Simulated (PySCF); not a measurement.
## The 18-electron isoelectronic series, spin-free X2C

Calculated with PySCF 2.14 from differences of total energies of unrestricted determinants, without spin-orbit coupling. Each ion has its own even-tempered basis scaled to its charge (17s13p4d4f for the first); frozen: 1s2. Ionisation energies in eV.

| ion | configuration | UHF | MP2 (outer shells) | CCSD (outer shells) | CCSD(T) (outer shells) | LDA | PBE | PBE0 | NIST (with spin-orbit, Breit and QED) |
| --- | --- | --- | --- | --- | --- | --- | --- | --- | --- |
| Ac⁷¹⁺ | [Ar] (1S) | 9235.1 | 9236.3 | 9236.3 | 9236.3 | 9234.5 | 9235.9 | 9236.3 | 8970 ± 60 (t) |
| Th⁷²⁺ | [Ar] (1S) | 9493.0 | 9494.4 | 9494.3 | 9494.3 | 9492.4 | 9493.9 | 9494.2 | 9220 ± 70 (t) |
| Pa⁷³⁺ | [Ar] (1S) | 9755.1 | 9756.3 | 9756.3 | 9756.3 | 9754.4 | 9755.9 | 9756.3 | 9460 ± 90 (t) |
| U⁷⁴⁺ | [Ar] (1S) | 10021.3 | 10022.6 | 10022.6 | 10022.6 | 10020.6 | 10022.1 | 10022.5 | 9720 ± 90 (t) |
| Np⁷⁵⁺ | [Ar] (1S) | 10291.7 | 10293.1 | 10293.0 | 10293.0 | 10290.9 | 10292.5 | 10292.8 | 9970 ± 100 (t) |
| Pu⁷⁶⁺ | [Ar] (1S) | 10566.3 | 10567.6 | 10567.5 | 10567.5 | 10565.4 | 10567.1 | 10567.4 | 10230 ± 110 (t) |
| Am⁷⁷⁺ | [Ar] (1S) | 10845.2 | 10846.5 | 10846.5 | 10846.5 | 10844.2 | 10845.9 | 10846.3 | 10490 ± 120 (t) |
| Bk⁷⁹⁺ | [Ar] (1S) | 11415.8 | 11417.1 | 11417.1 | 11417.1 | 11414.7 | 11416.5 | 11416.9 | 11020 ± 140 (t) |
| Cf⁸⁰⁺ | [Ar] (1S) | 11707.7 | 11709.0 | 11709.0 | 11709.0 | 11706.5 | 11708.3 | 11708.7 | 11300 ± 150 (t) |

**Question.** Interpolate the row of Cm⁷⁸⁺.

**Answer.** configuration [Ar] (1S); UHF 11128.3; MP2 (outer shells) 11129.7; CCSD (outer shells) 11129.7; CCSD(T) (outer shells) 11129.7; LDA 11127.3; PBE 11129.0; PBE0 11129.4; NIST (with spin-orbit, Breit and QED) 10760 ± 120 (t).

Each ion has its own basis, so a series isn't perfectly smooth.

NIST values marked (s) are semi-empirical, (t) theoretical. Open shells are high-spin determinants of the terms that Hund's rules give.

Spin-orbit coupling of the open shells is absent from the calculated values and included in NIST's; it grows fast with Z.
